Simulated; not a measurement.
# Ligand exchange: AuBr + SiH2(SiH3)Cl → AuCl + SiH2(SiH3)Br

Species: AuBr (bromogold), singlet; SiH2(SiH3)Cl, singlet; AuCl (gold monochloride), singlet; SiH2(SiH3)Br, singlet. The partners trade Br for Cl: Au–Br and Si–Cl bonds give way to Au–Cl and Si–Br.

Shapes, held fixed at every level: PBE0-D4/def2-TZVP. Programs: an electronic-structure code. The zero-point and thermal change to 298 K, harmonic and unscaled (PBE0-D4/def2-TZVP), is -0.4 kJ/mol.

```csv
level,kind,ΔH(298 K) (kJ/mol),less CCSD(T)/def2-TZVPP,core time (sum over the molecules)
r2SCAN-D4/def2-TZVPP,meta-GGA,+35.4,-2.2,24 s
B3LYP-D4/def2-TZVPP,global hybrid,+37.5,-0.1,25 s
BHLYP-D4/def2-TZVPP,global hybrid,+39.4,+1.8,16 s
wB97X-V/def2-TZVPP,range-separated hybrid,+36.1,-1.5,43 s
B2PLYP/def2-TZVPP,double hybrid,+38.6,+1.0,29 s
CCSD(T)/def2-SVP,coupled cluster or CI,+38.2,+0.6,17 s
CCSD/def2-SVP,coupled cluster or CI,+39.3,+1.7,–
CCSD(T)/def2-TZVPP,coupled cluster or CI,+37.6,0.0,4.1 min
```

The highest level, CCSD(T)/def2-TZVPP, gives ΔH(298 K) = +37.6 kJ/mol; the levels span +35.4 to +39.4. The column of differences is taken from that level and isn't an error. No measured value is set beside it here. T1 is large for AuBr (0.022), AuCl (0.025), so single-reference values are less sure there. For atoms past krypton def2 sets carry core potentials with scalar relativity. Relativity is left out for Br. Outer-core shells of Au, Br are correlated in most correlated rows, in sets that cover them unevenly. Core time is wall time times threads, on shared x86 and Arm servers, and rough.

Time and hardware: 32 timed runs behind this (inputs of 2 to 8 atoms) needed 0.8 s to 2.9 min of wall time each (median 3.9 s), on 2 threads of AMD EPYC 7R13 (where recorded). Of these: CCSD(T)/def2-SVP single point (4 runs), 1 to 5 s each; PBE0-D4/def2-TZVP vibrational analysis (4 runs), 8.5 s to 2.9 min each. Each time covers all that its run computed. Some hosts were shared, so the times are rough. The program was a development build.
